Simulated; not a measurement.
Reactions of `[F][Ge]([F])([Cl])[SeH]`.

Isolated molecules relaxed with PBE0-D4/def2-TZVP; ΔE leaves out vibrations. CCSD(T)/CBS adds triple-zeta CCSD(T) − MP2 to the extrapolated MP2 energy (def2 sets, frozen cores). def2 core potentials past Kr. For Ge, Se, Sn outer-core shells are correlated without core-valence functions, which leaves a few kJ/mol of doubt a bond. Scalar relativity is left out up to krypton. Each species was taken in one conformer, which may not be the lowest.

```tsv
reaction	MP2/CBS(def2) (eV)	HF/CBS(def2) (eV)	CCSD(T)/CBS(def2) (eV)
`[F][Ge]([F])([Cl])[SeH]` + `[F][SnH]([F])[F]` → `[F][Sn]([F])([F])[SeH]` + `[F][GeH]([F])[Cl]`	-0.25	-0.25	-0.24
`[F][Ge]([F])([Cl])[SeH]` + `CO[Si](F)(Cl)[SeH]` → `[F][Ge]([F])([F])[SeH]` + `CO[Si](Cl)(Cl)[SeH]`	0.53	0.65	0.57
`[F][Ge]([F])([Cl])[SeH]` + `[CH3][SnH2][C]#N` → `N#[C][Ge]([F])([F])[Cl]` + `[CH3][SnH2][SeH]`	0.15	0.14	0.16
`[F][Ge]([F])([Cl])[SeH]` + `NC(F)[SiH3]` → `[F][GeH]([F])[SeH]` + `NC(F)[SiH2]Cl`	-0.31	-0.27	-0.29
`[F][Ge]([F])([Cl])[SeH]` + `OC(S)S` → `OC(S)(S)[SeH]` + `[F][GeH]([F])[Cl]`	1.08	1.36	1.13
`[F][Ge]([F])([Cl])[SeH]` + `F[SiH2]CS` → `SC[SiH2][SeH]` + `[F][Ge]([F])([F])[Cl]`	0.84	0.85	0.84
`[F][Ge]([F])([Cl])[SeH]` + `[NH2][AlH][AlH2]` → `[AlH2][AlH][SeH]` + `[NH2][Ge]([F])([F])[Cl]`	-0.03	-0.13	-0.04
`[F][Ge]([F])([Cl])[SeH]` + `CBO` → `CB(O)[SeH]` + `[F][GeH]([F])[Cl]`	-0.09	-0.05	-0.09
`[F][Ge]([F])([Cl])[SeH]` + `CC[SiH2]C` → `[CH3][Ge]([F])([F])[Cl]` + `CC[SiH2][SeH]`	-0.32	-0.26	-0.30
`[F][Ge]([F])([Cl])[SeH]` + `[OH][SnH3]` → `[OH][SnH2][SeH]` + `[F][GeH]([F])[Cl]`	-0.41	-0.41	-0.38
```

Largest T1 diagnostic: 0.015, for `[F][SnH]([F])[F]`.

Wall-clock times of runs on species here (5 to 14 atoms): PBE0-D4/def2-TZVP relaxation (28 runs), 5.5 s to 4.4 min each on 2 to 4 threads, plus one NVIDIA H100 GPU for 2 of the runs; PBE0-D4/def2-TZVP vibrational analysis (24 runs), 21 s to 8.5 min each on 2 to 4 threads. They ran on various AMD EPYC, Arm Neoverse and Intel Xeon processors (where recorded). Some hosts and some GPUs were shared, and the program was a development build.
